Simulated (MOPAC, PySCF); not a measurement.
PXZ-benzophenone `O=C(c1ccccc1)c1ccc(N2c3ccccc3Oc3ccccc32)cc1`, neutral singlet in the gas phase. 

Z-matrix (Å, degrees):
```
C
H 1 1.0801
C 1 1.3803 2 120.38
H 3 1.0801 1 119.78 2 1.00
C 1 1.3935 2 119.39 3 -179.37
C 5 1.3934 1 119.64 2 -179.24
C 6 1.3790 5 119.96 1 -0.51
H 7 1.0797 6 120.70 5 179.07
H 6 1.0800 7 120.58 8 -0.31
C 3 1.3939 4 119.94 1 -179.12
N 5 1.4090 6 120.16 9 -1.15
C 11 1.3977 5 120.72 6 117.17
C 12 1.3890 11 122.29 5 -3.27
H 13 1.0788 12 119.61 11 -0.32
C 13 1.3867 14 119.59 12 179.40
H 15 1.0791 13 119.19 14 0.88
C 15 1.3799 16 120.42 13 179.72
H 17 1.0785 15 120.69 16 0.53
C 17 1.3870 18 119.80 15 179.25
H 19 1.0783 17 121.44 18 -0.53
C 19 1.3824 20 118.23 17 179.63
O 21 1.3727 19 116.91 20 -1.19
C 22 1.3723 21 117.49 19 -179.49
C 23 1.3824 22 116.91 21 -179.55
H 24 1.0782 23 118.22 22 -1.26
C 24 1.3870 25 121.43 23 -179.64
H 26 1.0785 24 119.82 25 -0.52
C 26 1.3798 27 120.68 24 -179.30
H 28 1.0791 26 120.43 27 0.50
C 28 1.3867 29 119.19 26 -179.77
H 30 1.0788 28 119.53 29 0.77
C 30 1.3891 31 119.63 28 -179.56
C 10 1.4852 3 121.99 4 0.16
O 33 1.2149 10 121.55 3 145.27
C 33 1.4854 34 121.68 10 -179.53
C 35 1.3934 33 118.70 34 -30.68
H 36 1.0799 35 118.62 33 -1.71
C 36 1.3816 37 121.04 35 179.58
H 38 1.0799 36 119.99 37 -0.25
C 38 1.3859 39 120.06 36 -179.60
H 40 1.0800 38 120.03 39 -0.06
C 40 1.3858 41 119.92 38 -179.50
H 42 1.0801 40 119.99 41 0.48
C 42 1.3827 43 119.78 40 -179.91
H 44 1.0804 42 120.02 43 1.06
```
Charge 0, multiplicity 1.

All levels are single points at this geometry (GFN2-xTB); Pople sets use spherical d functions. Orbital energies aren't observables, and empty levels follow the basis.

```json
[
 {"level": "PBE-D3(BJ)/def2-SVP in PySCF", "HOMO (eV)": "-4.31", "LUMO (eV)": "-2.71", "gap (eV)": "1.60", "dipole (D)": "2.55", "vertical IE, Delta-SCF (eV)": "–"},
 {"level": "ωB97X-D3(BJ)/def2-SVP in PySCF", "HOMO (eV)": "-7.24", "LUMO (eV)": "0.11", "gap (eV)": "7.35", "dipole (D)": "2.71", "vertical IE, Delta-SCF (eV)": "6.75"},
 {"level": "B3LYP/6-31G* in PySCF", "HOMO (eV)": "-4.75", "LUMO (eV)": "-1.79", "gap (eV)": "2.96", "dipole (D)": "2.75", "vertical IE, Delta-SCF (eV)": "6.23"},
 {"level": "PBE/6-31G* in PySCF", "HOMO (eV)": "-4.06", "LUMO (eV)": "-2.48", "gap (eV)": "1.58", "dipole (D)": "2.60", "vertical IE, Delta-SCF (eV)": "–"},
 {"level": "HF/6-31G* in PySCF", "HOMO (eV)": "-6.97", "LUMO (eV)": "1.95", "gap (eV)": "8.92", "dipole (D)": "3.13", "vertical IE, Delta-SCF (eV)": "–"},
 {"level": "AM1 in MOPAC", "HOMO (eV)": "-7.95", "LUMO (eV)": "-0.67", "gap (eV)": "7.28", "dipole (D)": "2.52", "vertical IE, Delta-SCF (eV)": "–"},
 {"level": "PM3 in MOPAC", "HOMO (eV)": "-7.79", "LUMO (eV)": "-0.84", "gap (eV)": "6.95", "dipole (D)": "2.45", "vertical IE, Delta-SCF (eV)": "–"},
 {"level": "PM6 in MOPAC", "HOMO (eV)": "-7.85", "LUMO (eV)": "-0.99", "gap (eV)": "6.85", "dipole (D)": "3.04", "vertical IE, Delta-SCF (eV)": "–"},
 {"level": "PM7 in MOPAC", "HOMO (eV)": "-7.85", "LUMO (eV)": "-0.95", "gap (eV)": "6.90", "dipole (D)": "2.74", "vertical IE, Delta-SCF (eV)": "–"}
]
```
